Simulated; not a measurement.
`N#Cc1cscn1`. Charge 0, multiplicity 1.

```json
{"atom": "N1", "x (Å)": "-1.3911", "y (Å)": "1.5512", "z (Å)": "2.3293"}
{"atom": "C2", "x (Å)": "-0.9041", "y (Å)": "0.9718", "z (Å)": "1.4624"}
{"atom": "C3", "x (Å)": "-0.2673", "y (Å)": "0.2661", "z (Å)": "0.4022"}
{"atom": "C4", "x (Å)": "1.0889", "y (Å)": "0.2262", "z (Å)": "0.2241"}
{"atom": "S5", "x (Å)": "1.4491", "y (Å)": "-0.7119", "z (Å)": "-1.1418"}
{"atom": "C6", "x (Å)": "-0.2314", "y (Å)": "-0.9858", "z (Å)": "-1.3806"}
{"atom": "N7", "x (Å)": "-1.0097", "y (Å)": "-0.4253", "z (Å)": "-0.5140"}
{"atom": "H8", "x (Å)": "1.8516", "y (Å)": "0.6964", "z (Å)": "0.8243"}
{"atom": "H9", "x (Å)": "-0.5859", "y (Å)": "-1.5887", "z (Å)": "-2.2058"}
```

Question: List the harmonic frequencies (cm⁻¹, unscaled) at PBE0-D4/def2-TZVP. (Estimate.)

Answer: the program gave: 157, 172, 450, 508, 533, 569, 669, 705, 783, 852, 853, 916, 963, 1156, 1258, 1367, 1494, 1535, 2377, 3242, 3282.

Question: Is this a minimum?

Answer: Yes, all 21 modes are real.

Question: Give the ideal-gas thermochemistry at 298.15 K and 1 bar (rigid rotor, harmonic oscillator; point group Cs, symmetry number 1).

Answer: Zero-point energy 142.6 kJ/mol; H(298) − E = 159.6 kJ/mol; entropy 320.5 J/(mol·K), of which translation 167.5, rotation 115.0, vibration 38.0; G(298) − E = 64.0 kJ/mol.

Question: And at 400, 500, 600, 800 and 1000 K?

Answer: 
```tsv
T (K)	H − E (kJ/mol)	S (J/mol/K)	G − E (kJ/mol)
400	170.0	350.3	29.8
500	182.0	377.2	-6.5
600	195.6	401.8	-45.5
800	225.7	445.0	-130.3
1000	258.7	481.8	-223.1
```

Wall times of runs on this molecule (9 atoms): PBE0-D4/def2-TZVP relaxation, 33 s; PBE0-D4/def2-TZVP vibrational analysis, 2.3 min. They ran on 4 threads of Arm Neoverse V2. The hosts were shared, and the program was a development build.
